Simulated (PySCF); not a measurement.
Screening by computed properties: pick the candidate that meets the target.

All species are isolated and taken at one optimised geometry, non-relativistic unless stated; the electronic structure was computed with PySCF and density fitting.

The conformers computed, where there is a choice (atom-mapped SMILES and torsion angles):
- `[SiH3:1][SiH2:2][Si@@H:3]([SiH3:4])[PH2:5]`: Si1–Si2–Si3–Si4 -83°, H–P5–Si3–Si2 -171°, H–P5–Si3–Si2 -78°
- `[CH:1]#[C:2][CH2:3][CH:4]=[C:5]=[CH2:6]`: C2–C3–C4–C5 123°
- `[CH2:1]=[CH:2]/[N:3]=[CH:4]\[O:5][CH3:6]`: C1–C2–N3–C4 -70°, N3–C4–O5–C6 -2°
- `[CH2:1]=[C:2]([CH3:3])[C:4]([NH2:5])=[O:6]`: C1–C2–C4–N5 -39°, H–N5–C4–C2 179°, H–N5–C4–C2 -3°
- `[N:1]#[C:2][CH2:3]/[CH:4]=[CH:5]\[C:6](=[O:7])[OH:8]`: C2–C3–C4–C5 123°, C4–C5–C6–O7 3°, H–O8–C6–C5 180°
- `[CH2:1]=[CH:2][O:3][C:4](=[O:5])[CH2:6][C:7]#[N:8]`: C1–C2–O3–C4 180°, C2–O3–C4–O5 2°, O3–C4–C6–C7 74°
- `[CH2:1]=[C:2]([CH2:3][C:4]#[N:5])[C:6](=[O:7])[OH:8]`: C1–C2–C3–C4 -32°, C1–C2–C6–O7 174°, H–O8–C6–C2 179°
- `[CH2:1]=[C:2]([C:3]#[N:4])[C:5](=[O:6])[O:7][CH3:8]`: C1–C2–C5–O6 0°, C2–C5–O7–C8 180°

Question: Wanted: lowest triplet excitation (Tamm–Dancoff) between 4.4 eV and 4.8 eV (TDA PBE0/def2-SVPD) and lowest singlet excitation above 5.3 eV (TDDFT PBE0/def2-SVPD), at GFN2-xTB geometries. Which candidate meets both?
A. `C=C/N=C\OC`
B. `C=C(C)C(N)=O`
C. `C(CC=C=C)#C`
D. `C=COC(=O)CC#N`
E. `[SiH3][SiH2][Si@@H]([SiH3])P`
F. `N#CC/C=C\C(=O)O`

Answer: C. Computed values:
```
                     species  lowest triplet excitation (Tamm–Dancoff)  lowest singlet excitation
             N#CC/C=C\C(=O)O                                   3.78 eV                    4.69 eV
                  C=C/N=C\OC                                   3.90 eV                    5.08 eV
                C=C(C)C(N)=O                                   4.05 eV                    4.92 eV
               C=COC(=O)CC#N                                   4.18 eV                    5.68 eV
                 C(CC=C=C)#C                                   4.60 eV                    5.79 eV
[SiH3][SiH2][Si@@H]([SiH3])P                                   4.99 eV                    5.42 eV
```

Question: Wanted: electronic spatial extent ⟨r²⟩ about the centre of nuclear charge above 1130 bohr² (PBE0/def2-SVPD) and HOMO energy above -8.3 eV (PBE0/def2-SVPD), at GFN2-xTB geometries. Which candidate meets both?
A. `C#CCC=C=C`
B. `C=C(CC#N)C(=O)O`
C. `[SiH3][SiH2][Si@@H]([SiH3])P`
D. `C=COC(=O)CC#N`
E. `C(=C/C(=O)O)/CC#N`
F. `C=C/N=C\OC`

Answer: C. Computed values:
```csv
species,electronic spatial extent ⟨r²⟩ about the centre of nuclear charge,HOMO energy
C=C/N=C\OC,585 bohr²,-6.47 eV
C#CCC=C=C,771 bohr²,-7.48 eV
C=C(CC#N)C(=O)O,1061 bohr²,-8.69 eV
C=COC(=O)CC#N,1089 bohr²,-7.98 eV
C(=C/C(=O)O)/CC#N,1175 bohr²,-8.56 eV
[SiH3][SiH2][Si@@H]([SiH3])P,1840 bohr²,-7.28 eV
```

Question: Wanted: dipole moment between 2 D and 4 D (PBE0/def2-SVPD) and smallest rotational constant above 1.1 GHz (GFN2-xTB), at GFN2-xTB geometries. Which candidate meets both?
A. `C/C=C1/[C@@H](F)C[C@]1(F)Cl`
B. `N(/C=C)=C/OC`
C. `N#CC/C=C\C(=O)O`
D. `C=C(C#N)C(=O)OC`
E. `[SiH3][SiH2][Si@@H]([SiH3])P`
F. `N#CCC(=C)C(=O)O`

Answer: D. Computed values:
```
                     species  dipole moment  smallest rotational constant
[SiH3][SiH2][Si@@H]([SiH3])P         0.52 D                     0.682 GHz
 C/C=C1/[C@@H](F)C[C@]1(F)Cl         1.41 D                     0.878 GHz
                N(/C=C)=C/OC         1.77 D                     2.206 GHz
             C=C(C#N)C(=O)OC         2.27 D                     1.143 GHz
             N#CCC(=C)C(=O)O         3.86 D                     1.022 GHz
             N#CC/C=C\C(=O)O         4.34 D                     0.936 GHz
```

Cost: 9 timed runs behind this (TDDFT PBE0/def2-SVPD; inputs of 12 to 16 atoms) needed 14 to 61 s of wall time each (median 34 s), on one thread of various Arm Neoverse and Intel Xeon processors. The hosts were shared with other jobs.
